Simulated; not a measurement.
Pm IV, configuration [Kr] 4d10 4f4 5s2 5p4 6s2 (not the ground configuration). Calculated with a radial shooting solver on a logarithmic mesh with Libxc functionals: scalar-relativistic Kohn-Sham, exchange-only B88, spin-polarised, spherical densities, finite nucleus; open shells are filled with parallel spins first (spin-orbit coupling, left out, can overturn this in heavy ions); Fermi nuclear charge, rms radius 4.962 fm.

Unscreened Slater integrals over Kohn-Sham orbitals (eV). They are taken over the spin-up orbitals. Empty in this configuration: 5d.

| integral | value |
|---|---|
| F0(6s,6s) | 8.0726 |
| F0(6s,4f) | 10.421 |
| G3(6s,4f) | 0.52598 |
| F0(6s,5p) | 9.7639 |
| G1(6s,5p) | 0.90591 |
| F0(6s,5s) | 9.9430 |
| G0(6s,5s) | 0.55052 |
| F0(6s,5d) | 9.2595 |
| G2(6s,5d) | 2.2359 |
| F0(4f,4f) | 27.873 |
| F2(4f,4f) | 13.238 |
| F4(4f,4f) | 8.3000 |
| F6(4f,4f) | 5.9690 |
| F0(4f,5p) | 18.679 |
| F2(4f,5p) | 6.8478 |
| G2(4f,5p) | 3.6354 |
| G4(4f,5p) | 2.8368 |
| F0(4f,5s) | 20.497 |
| G3(4f,5s) | 4.1114 |
| F0(4f,5d) | 15.008 |
| F2(4f,5d) | 4.4074 |
| F4(4f,5d) | 2.2785 |
| G1(4f,5d) | 2.1271 |
| G3(4f,5d) | 1.7847 |
| G5(4f,5d) | 1.3783 |
| F0(5p,5p) | 15.786 |
| F2(5p,5p) | 8.5815 |
| F0(5p,5s) | 16.688 |
| G1(5p,5s) | 11.289 |
| F0(5p,5d) | 13.483 |
| F2(5p,5d) | 6.8132 |
| G1(5p,5d) | 8.1144 |
| G3(5p,5d) | 5.0808 |
| F0(5s,5s) | 17.822 |
| F0(5s,5d) | 13.972 |
| G2(5s,5d) | 5.3913 |
| F0(5d,5d) | 12.054 |
| F2(5d,5d) | 6.4257 |
| F4(5d,5d) | 4.3245 |

Derived for the open shells (J is the average intra-shell exchange parameter used in DFT+U). 4f: F4/F2 = 0.627, F6/F2 = 0.451, J = (286 F2 + 195 F4 + 250 F6)/6435 = 1.072 eV. 5p: J = F2/5 = 1.716 eV.

Time and hardware: the run behind this took 0.34 s on one thread (processor not recorded).
